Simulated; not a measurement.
The numbers below are computed, except where a source is named.
Ionisation ladder of americium, from Am I to Am XXII. Each ion is in the ground configuration listed by NIST, and IE = E(next ion) - E(this ion). Level of theory: non-relativistic Kohn-Sham, PBE, spin-polarised, spherical densities, point nucleus; open shells are filled with parallel spins first (spin-orbit coupling, left out, can overturn this in heavy ions); relativity is left out, which matters for an element this heavy (a radial shooting solver on a logarithmic mesh with Libxc functionals).

| species | configuration | E (hartree) | IE, Delta-SCF (eV) | IE, NIST (eV) | kind | error (eV) |
|---|---|---|---|---|---|---|
| Am I | [Rn] 5f7 7s2 | -27700.3279 | 5.055 | 5.974 | exp. | -0.919 |
| Am II | [Rn] 5f7 7s1 | -27700.1421 | 10.272 | 11.7 | semi-emp. | -1.428 |
| Am III | [Rn] 5f7 | -27699.7646 | 30.388 | 21.7 | semi-emp. | +8.688 |
| Am IV | [Rn] 5f6 | -27698.6479 | 45.791 | 36.8 | semi-emp. | +8.991 |
| Am V | [Rn] 5f5 | -27696.9651 | 62.369 | 50 | theory | +12.369 |
| Am VI | [Rn] 5f4 | -27694.6731 | 79.980 | 68 | theory | +12.080 |
| Am VII | [Rn] 5f3 | -27691.7339 | 94.206 | 95 | theory | -0.794 |
| Am VIII | [Hg] 5f3 6p5 | -27688.2719 | 107.39 | 110 | theory | -2.6 |
| Am IX | [Hg] 5f3 6p4 | -27684.3253 | 120.70 | 125 | theory | -4.3 |
| Am X | [Hg] 5f3 6p3 | -27679.8898 | 139.41 | 141 | theory | -1.6 |
| Am XI | [Hg] 5f3 6p2 | -27674.7667 | 164.49 | 163 | theory | +1.5 |
| Am XII | [Hg] 5f2 6p2 | -27668.7218 | 186.11 | 184 | theory | +2.1 |
| Am XIII | [Hg] 5f1 6p2 | -27661.8824 | 208.40 | 206 | theory | +2.4 |
| Am XIV | [Hg] 6p2 | -27654.2238 | 207.05 | 225 | theory | -18.0 |
| Am XV | [Hg] 6p1 | -27646.6150 | 222.45 | 242 | theory | -19.6 |
| Am XVI | [Hg] | -27638.4402 | 260.24 | 284 | theory | -23.8 |
| Am XVII | [Xe] 4f14 5d10 6s1 | -27628.8767 | 278.42 | 305 | theory | -26.6 |
| Am XVIII | [Xe] 4f14 5d10 | -27618.6450 | 432.34 | 424 | theory | +8.3 |
| Am XIX | [Xe] 4f14 5d9 | -27602.7569 | 460.52 | 451 | theory | +9.5 |
| Am XX | [Xe] 4f14 5d8 | -27585.8332 | 489.01 | 481 | theory | +8.0 |
| Am XXI | [Xe] 4f14 5d7 | -27567.8623 | 517.78 | 511 | theory | +6.8 |
| Am XXII | [Xe] 4f14 5d6 | -27548.8342 | 546.77 | 541 | theory | +5.8 |

Reference values: NIST Atomic Spectra Database (exp. = measured, semi-emp. = semi-empirical, theory = theoretical value adopted there). Errors are taken from the NIST values before rounding. The ionisation energy per charge of the ion left behind rises most, in proportion, at Am III ([Rn] 5f7), from 5.136 to 10.129 eV. Against the entries that are not theoretical the mean signed error is +9.2 % and the largest +40.0 %. Relativity is left out here, which matters for elements this heavy. Open shells are spherical and high-spin; term and fine-structure splittings are not resolved. Where the value falls from one ion to the next, the NIST configurations are not the lowest of this model.

Timing: 23 timed runs behind this took 0.22 to 4.8 s of wall time each (median 0.26 s), on one thread (processor not recorded).
